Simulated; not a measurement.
All-electron atom: Cm LXXXIII in [Ne] 3s2 3p2. Method: non-relativistic Kohn-Sham, TPSS, spin-polarised, spherical densities, point nucleus; open shells are filled with parallel spins first (spin-orbit coupling, left out, can overturn this in heavy ions); meta-GGA in the generalised Kohn-Sham scheme; relativity is left out, which matters for an element this heavy; computed with a radial shooting solver on a logarithmic mesh with Libxc functionals.

Normalised radial functions P(r) = r R(r), r in bohr:

r,3s down,3p down
0.001115,0.3328,0.0114
0.001384,0.4021,0.0173
0.001717,0.4826,0.0262
0.002131,0.5743,0.0396
0.002645,0.6761,0.0594
0.003283,0.7848,0.0888
0.004107,0.8985,0.1335
0.005097,0.9987,0.1959
0.006326,1.0743,0.2841
0.007851,1.1036,0.4059
0.009744,1.0590,0.5691
0.01209,0.9090,0.7789
0.01501,0.6243,1.0339
0.01863,0.1901,1.3187
0.02312,-0.3768,1.5956
0.02892,-1.0279,1.8006
0.0359,-1.5696,1.8138
0.04455,-1.8182,1.5264
0.05529,-1.5619,0.8503
0.06862,-0.6954,-0.2005
0.08517,0.6472,-1.4380
0.1057,2.0366,-2.4979
0.1312,2.8995,-2.9803
0.1628,2.8665,-2.6987
0.2037,2.0397,-1.8245
0.2528,1.0542,-0.9176
0.3138,0.3749,-0.3223
0.3894,0.0853,-0.0733
0.4833,0.0113,-0.0098

3s down: eigenvalue -11196.2 eV, 2 radial nodes at r = 0.0201, 0.0772 bohr, <r> = 0.151 bohr, 90 % of the charge inside 0.218 bohr. 3p down (empty): eigenvalue -11004.1 eV, 1 radial node at r = 0.0661 bohr, <r> = 0.142 bohr, 90 % of the charge inside 0.209 bohr.

Time and hardware: the run behind this needed 0.06 s of wall time on one thread (processor not recorded).
